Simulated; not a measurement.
A further run on CoH(CO)4 (C₄HCoO₄).

```yaml
crystal:
  periodic: [false, false, false]
  atoms:
    - {symbol: Co, position_ang: [-0.000166, 0.000182, 0.067076]}
    - {symbol: H, position_ang: [-0.003847, 0.004137, 1.540781]}
    - {symbol: C, position_ang: [0.004015, -0.003998, -1.719129]}
    - {symbol: O, position_ang: [0.006619, -0.006603, -2.864517]}
    - {symbol: C, position_ang: [1.749449, 0.003854, 0.371601]}
    - {symbol: O, position_ang: [2.867130, 0.006336, 0.631477]}
    - {symbol: C, position_ang: [-0.878785, 1.515107, 0.361524]}
    - {symbol: O, position_ang: [-1.440319, 2.483215, 0.614934]}
    - {symbol: C, position_ang: [-0.873134, -1.516630, 0.369015]}
    - {symbol: O, position_ang: [-1.430951, -2.485600, 0.627249]}
basis:
  gaussian: {orbitals: def2-TZVPP}
hamiltonian: {xc: {name: r2SCAN50}}
scf: {lower_state_search: off}
output: {forces: true}
```

```sh
$ dft run in.yaml --threads 4 --pin off --events-out ev --progress --plain --max-ram 8704MiB
```

Output, abridged:

```
Functional definition: r2SCAN50
2249 factors; their error is unknown
mean field evaluation 1: about -49953.8826 eV, gradient 1.2e2 eV
mean field evaluation 2: about -49659.9356 eV, gradient 4.4e2 eV
mean field evaluation 4: about -49967.3127 eV, gradient 5.3e1 eV
mean field evaluation 8: about -49970.1406 eV, gradient 4.4e0 eV
mean field evaluation 16: about -49970.5422 eV, gradient 2.7e-3 eV
mean field -49970.54219375 eV, -1836.3835543701 hartree, gradient 5.1e-6 eV, S^2 0.000000; 0 other end points of the search recorded, 0 dependent functions left out
reference -49970.54219957 eV, -1836.3835545843 hartree; 42, 42 occupied and 284, 284 virtual orbitals, 2249 factors
Total energy: -49970.54219957 eV, -1836.3835545843 hartree
Atom 0 at    -0.000166     0.000182     0.067076 Å, force    -0.001400     0.001663     0.530931 eV/Å
Atom 1 at    -0.003847     0.004137     1.540781 Å, force     0.000604    -0.000953    -0.168897 eV/Å
Atom 2 at     0.004015    -0.003998    -1.719129 Å, force     0.008597    -0.008892    -3.747712 eV/Å
Atom 3 at     0.006619    -0.006603    -2.864517 Å, force    -0.008155     0.008279     3.620300 eV/Å
Atom 4 at     1.749449     0.003854     0.371601 Å, force     3.434064     0.007354     0.659366 eV/Å
Atom 5 at     2.867130     0.006336     0.631477 Å, force    -3.359984    -0.007323    -0.737379 eV/Å
Atom 6 at    -0.878785     1.515107     0.361524 Å, force    -1.725228     2.974597     0.639237 eV/Å
Atom 7 at    -1.440319     2.483215     0.614934 Å, force     1.688153    -2.910513    -0.717779 eV/Å
Atom 8 at    -0.873134    -1.516630     0.369015 Å, force    -1.713368    -2.977339     0.654311 eV/Å
Atom 9 at    -1.430951    -2.485600     0.627249 Å, force     1.676718     2.913126    -0.732379 eV/Å
Dipole moment:     0.000316    -0.000384    -0.118801 e Å
Checks for a lower state left out: stability, starts, cluster_reference, orbital_swaps, neighbouring_geometries, increment
```

It took 15 s on 4 threads of Arm Neoverse V2 on a shared host, peak host memory 1.5 GiB.
